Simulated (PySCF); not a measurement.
## A survey of 19F NMR shifts

- structure optimised with GFN2-xTB
- shieldings: GIAO PBE0/pcSseg-1
- code: PySCF
- no relativistic terms, one computed conformer, isolated molecule, fast rotation and ring inversion assumed for equivalent nuclei

Shieldings were converted by a linear fit to measured shifts: 19F (scatter 6.0 ppm rms, 7.0 ppm with the 5 outliers that the fit left out vs CFCl3, solution or neat liquid, with a term for F on sp3 carbon). A few per cent of atoms miss by over 2 rms, more outside the fitted compound classes.

**Question.** Give the 19F shifts of `FC1=C[SiH2]C=CC=C1`, `CC[C@@](C)(CF)C(F)F`, `CCC[C@@H](CF)C(F)F`, `CC(C)[C@@](C)(F)C(F)F`.

**Answer.** 
```tsv
compound	environment	δ (ppm)
FC1=C[SiH2]C=CC=C1	vinylic fluorine	-64.2
[CH3:1][CH2:2][C@@:3]([CH3:4])([CH2:5][F:6])[CH:7]([F:8])[F:9]	F8: fluorine of a CF2 group	-132.2
[CH3:1][CH2:2][C@@:3]([CH3:4])([CH2:5][F:6])[CH:7]([F:8])[F:9]	F9: fluorine of a CF2 group	-141.5
[CH3:1][CH2:2][C@@:3]([CH3:4])([CH2:5][F:6])[CH:7]([F:8])[F:9]	F6: fluorine on an sp3 carbon	-232.3
[CH3:1][CH2:2][CH2:3][C@@H:4]([CH2:5][F:6])[CH:7]([F:8])[F:9]	F8: fluorine of a CF2 group	-131.8
[CH3:1][CH2:2][CH2:3][C@@H:4]([CH2:5][F:6])[CH:7]([F:8])[F:9]	F9: fluorine of a CF2 group	-138.2
[CH3:1][CH2:2][CH2:3][C@@H:4]([CH2:5][F:6])[CH:7]([F:8])[F:9]	F6: fluorine on an sp3 carbon	-227.8
[CH3:1][CH:2]([CH3:3])[C@@:4]([CH3:5])([F:6])[CH:7]([F:8])[F:9]	F8: fluorine of a CF2 group	-134.0
[CH3:1][CH:2]([CH3:3])[C@@:4]([CH3:5])([F:6])[CH:7]([F:8])[F:9]	F9: fluorine of a CF2 group	-134.3
[CH3:1][CH:2]([CH3:3])[C@@:4]([CH3:5])([F:6])[CH:7]([F:8])[F:9]	F6: fluorine on an sp3 carbon	-187.4
```

Cost: 4 timed runs behind this (PBE0/pcSseg-1 NMR shielding; inputs of 15 to 20 atoms) needed 37 to 81 s of wall time each, on one thread of various AMD EPYC and Arm Neoverse processors. The hosts were shared, so the times are rough.
